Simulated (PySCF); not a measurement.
C3H8BeSe. Atoms are numbered in the order given.

```xyz
13

Be    -0.2777    -0.1345     0.0365
C     -1.5500    -1.0435    -0.6077
C     -1.1236    -2.4692    -1.0077
C     -2.2605    -0.3332    -1.7761
H     -2.2886    -1.1400     0.2166
H     -1.9846    -3.0622    -1.3669
H     -0.3821    -2.4556    -1.8256
H     -0.6718    -3.0225    -0.1673
H     -2.6340     0.6655    -1.4941
H     -3.1260    -0.9182    -2.1375
H     -1.5846    -0.1974    -2.6385
Se     1.2592     0.9618     0.8091
H      0.5740     1.0420     2.1063
```
Charge 0, spin multiplicity 1.

Geometry optimised at ωB97X-D3(BJ)/def2-SVP. The values are those of a single conformer.

The numbers are results of PBE0/def2-TZVP in PySCF, not measurements.

ESP charges are fitted to the potential on shells at 1.4 to 2.0 van der Waals radii. The fit does not hold equivalent atoms equal and determines buried carbons poorly: the two methyl groups are near mirror images, so the differences between their ESP charges are an artefact of the fit. Atomic charges (e):

```csv
atom,meta-Löwdin,ESP fit,IAO,Mulliken
Be1,1.17,0.16,1.35,0.17
C2,-0.64,0.53,-0.74,0.01
C3,-0.34,-0.56,-0.42,-0.41
C4,-0.34,-0.40,-0.42,-0.41
H5,0.10,-0.11,0.12,0.06
H6,0.10,0.11,0.13,0.11
H7,0.10,0.12,0.13,0.12
H8,0.11,0.09,0.14,0.13
H9,0.11,0.05,0.14,0.13
H10,0.10,0.07,0.13,0.12
H11,0.10,0.09,0.13,0.11
Se12,-0.66,-0.28,-0.74,-0.25
H13,0.08,0.12,0.06,0.12
```
